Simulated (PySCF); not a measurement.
## Static response to an electric field

C4H6FPS.
Structure used (GFN2-xTB, normal-mode sample at 300 K), in Å, numbered top down from 1:
```
atom  x, y, z in Å
F1    -1.8471    1.9197   -0.8672
C2    -0.8930    1.0520   -0.4060
C3     0.3027    1.3952   -0.0478
C4     1.2571    0.2884    0.2836
C5     0.4052   -1.0239    0.4834
P6    -1.1302   -0.8422   -0.4138
S7    -2.7809   -1.6059    0.0866
H8     0.6075    2.4499   -0.1087
H9     2.0005    0.2836   -0.5293
H10    1.7461    0.4839    1.2734
H11    0.2347   -1.1309    1.5729
H12    1.0124   -1.9368    0.2793
H13   -0.6008   -1.2440   -1.6817
```

Level: CAM-B3LYP/def2-SVPD (PySCF), static field, nuclei fixed, core orbitals frozen in the response. The polarisability tensor in these axes (au):

```
x   109.72  15.48   2.96
y    15.48  91.95  -2.62
z     2.96  -2.62  71.81
```

**Question.** Diagonalise the tensor; give its mean and Δα, where Δα² is half the sum of the squared differences of the eigenvalues.

**Answer.** Principal values 70.64, 84.12 and 118.72 au; mean 91.16 au = 13.51 Å³ = 15.03 × 10⁻⁴⁰ C²·m²/J; Δα = 42.95 au (47 % of the mean).

**Question.** What is the dipole moment, and where does it point?

**Answer.** (5.41, 0.70, 0.14) D, 5.46 D in size, pointing from the negative to the positive side. Measured along this direction, the outermost atoms are S7 at the negative end and H9 at the positive end.

**Question.** In TDDFT the mean static polarisability is Σ f/ω² over all singlet excitations (ω in hartree). How much of it do the 5 lowest give? Their energies (eV) and oscillator strengths: 5.42, 0.0026; 5.64, 0.0116; 6.02, 0.0173; 6.05, 0.0181; 6.30, 0.0053.

**Answer.** They add up to 1.15 au, 1.3 % of the 91.16 au; the largest single term is 0.37 au, from the state at 6.05 eV. Terms in order: 0.07, 0.27, 0.35, 0.37, 0.10 au. Higher excitations give the rest. The strengths listed sum to 0.055.

**Question.** Refractivity n − 1 of an ideal gas of it at 298.15 K and 1 atm, from the electronic α?

**Answer.** N = p/kT = 2.4615 × 10¹⁹ cm⁻³, so n − 1 = 2π × N × 13.51 × 10⁻²⁴ cm³ = 2089 × 10⁻⁶ at long wavelengths.

**Question.** Give the eigenvalues of the traceless quadrupole moment Θ = ½Σq(3rr − r²1), origin at the centre of nuclear charge.

**Answer.** -4.39, 1.07, 3.32 D·Å. The values depend on the origin, since the dipole doesn't vanish. The electronic extent ⟨r²⟩ about the same centre is 1107 bohr², a root-mean-square distance of 2.10 Å for the 70 electrons.

The geometry is no minimum: it is one classical normal-mode sample at 300 K about the GFN2-xTB minimum, 0.41 eV above it at that level.

The run behind these numbers computed excited states as well. The run took 40 s wall on one thread, Arm Neoverse V1, no GPU, shared host.
